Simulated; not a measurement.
An input meant for [closo-1-(CF3)B5H4]2- (CH4B5F3²⁻) (charge -2, singlet; atoms displaced at random, 0.03 Å in each coordinate).

```yaml
crystal:
  periodic: [false, false, false]
  atoms:
    - {symbol: B, position_ang: [-0.367976, 0.222613, 1.245155]}
    - {symbol: B, position_ang: [0.141197, -1.297139, 0.367939]}
    - {symbol: B, position_ang: [0.282515, 0.252834, -0.252886]}
    - {symbol: B, position_ang: [-1.274867, -1.219656, 1.180713]}
    - {symbol: B, position_ang: [-1.302373, -0.267633, -0.234936]}
    - {symbol: H, position_ang: [-0.171904, 0.926740, 2.166413]}
    - {symbol: H, position_ang: [0.893068, -2.238315, 0.236513]}
    - {symbol: C, position_ang: [1.178103, 1.209353, -1.124451]}
    - {symbol: F, position_ang: [1.439381, 0.677761, -2.465696]}
    - {symbol: F, position_ang: [2.506867, 1.280146, -0.727947]}
    - {symbol: F, position_ang: [0.814638, 2.462852, -1.314578]}
    - {symbol: H, position_ang: [-2.038217, -1.913924, 1.876177]}
    - {symbol: H, position_ang: [-2.116612, -0.149234, -1.047328]}
basis:
  gaussian: {orbitals: x2c-TZVPPall, final_grid: {core_spheres: 20, valence_spheres: 16, degree: 47}}
total_charge: -2
hamiltonian: {xc: {name: HF}}
correlation: {method: mp2, frozen_orbitals: {B: 9}}
scf: {omitted_lower_state_checks: [starts]}
output: {forces: true}
```

```sh
$ dft run in.yaml --threads 4 --pin off --events-out ev --progress --plain --max-ram 4787MiB
```

Output, abridged:

```
Functional definition: HF
Error: "frozen_orbitals" has no count for H
```

In this input frozen orbitals are typed for one element alone, and the program wants a count for each (the count typed has to fit that element's core, too). The program refused the input.

Cost: the calculation behind this (13 atoms in its input) lasted 0.1 s of wall time on 4 threads of Intel Xeon at 2.7 GHz. The host was shared with other jobs. The program was a development build.
